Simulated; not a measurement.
Dispersion coefficients C6 (hartree bohr^6) between ground-configuration atoms and ions, from the Casimir-Polder integral (3/pi) of alpha_A(iw) alpha_B(iw). Calculated with a radial shooting solver on a logarithmic mesh with Libxc functionals: scalar-relativistic Kohn-Sham, LDA (Slater exchange, Perdew-Wang correlation), spin-polarised, spherical densities, finite nucleus; open shells are filled with parallel spins first (spin-orbit coupling, left out, can overturn this in heavy ions); Fermi nuclear charge, rms radius of each element as measured or else 0.836 A^(1/3) + 0.57 fm. Response by self-consistent Sternheimer equations with the Hartree and adiabatic LDA kernel, the relativistic mass of each level held fixed and spin-orbit coupling left out. For heavy and open-shell atoms this level of theory can miss by tens of per cent.

C6,Ti+,Au+,Bk+,Mo3+,Es3+,Bi2+,Sc
Ti+,262.8,,,,,,
Au+,143.9,106.7,,,,,
Bk+,346.9,206.3,467.6,,,,
Mo3+,66.41,52.81,97.39,26.59,,,
Es3+,86.05,71.92,128.6,36.69,51.43,,
Bi2+,152.8,110.4,217.2,54.27,73.52,114.5,
Sc,597.5,296.7,771.4,133.5,170.0,317.5,1398

Static polarisabilities (bohr^3): Ti+ ([Ar] 3d2 4s1) 42.67, Au+ ([Xe] 4f14 5d10) 14.24, Bk+ ([Rn] 5f9 7s1) 51.32, Mo3+ ([Kr] 4d3) 5.918, Es3+ ([Rn] 5f10) 7.256, Bi2+ ([Hg] 6p1) 15.49, Sc ([Ar] 3d1 4s2) 114.7. The combination rule 2 Ca Cb / ((alpha_b/alpha_a) Ca + (alpha_a/alpha_b) Cb) gives 87.40 for Bk+-Mo3+, against 97.39 from the integral.

Cost: 7 timed runs behind this took 0.6 to 2.1 s of wall time each (median 1.6 s), on one thread (processor not recorded).
